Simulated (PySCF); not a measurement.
Intended: FK, charge +1, doublet, at the geometry of the source list (a state made from the parent by changing its charge; the spin is typed, not shown lowest), BLYP/def2-SVP, TDA in PySCF.

Input for PySCF:
```python
from pyscf import gto, scf, dft, tdscf

mol = gto.M(
    atom='''
K    -0.522700   -0.468500   -0.735200
F     0.522700    0.468500    0.735200
''',
    basis='def2-svp',
    charge=1,
    spin=1,
    verbose=3,
)

mf = dft.UKS(mol)
mf.xc = 'blyp'
mf.max_cycle = 2
mf.kernel()
td = mf.TDA()
td.nstates = 5
td.kernel()
td.analyze()
```

Output, abridged:

```
SCF not converged.
SCF energy = -699.27097694295 after 2 cycles  <S^2> = 0.75082308  2S+1 = 2.0008229

WARN: Ground state SCF is not converged

Excitation energies (eV)
[ 0.44464201  0.44565998  9.52964345  9.53281219 10.17723908]

** Excitation energies and oscillator strengths **
Excited State   1:      0.44464 eV   2788.40 nm  f=0.0000
Excited State   2:      0.44566 eV   2782.04 nm  f=0.0000
Excited State   3:      9.52964 eV    130.10 nm  f=0.0072
Excited State   4:      9.53281 eV    130.06 nm  f=0.0072
Excited State   5:     10.17724 eV    121.82 nm  f=0.0072
```

### Question
Diagnose this run.

### Answer
The response ran on an unconverged SCF. The run doesn't converge: `WARN: Ground state SCF is not converged`. Mend: converge the SCF first.
```diff
 mf.xc = 'blyp'
-mf.max_cycle = 2
 mf.kernel()
```
The mended run converges to -699.27531 Eh.
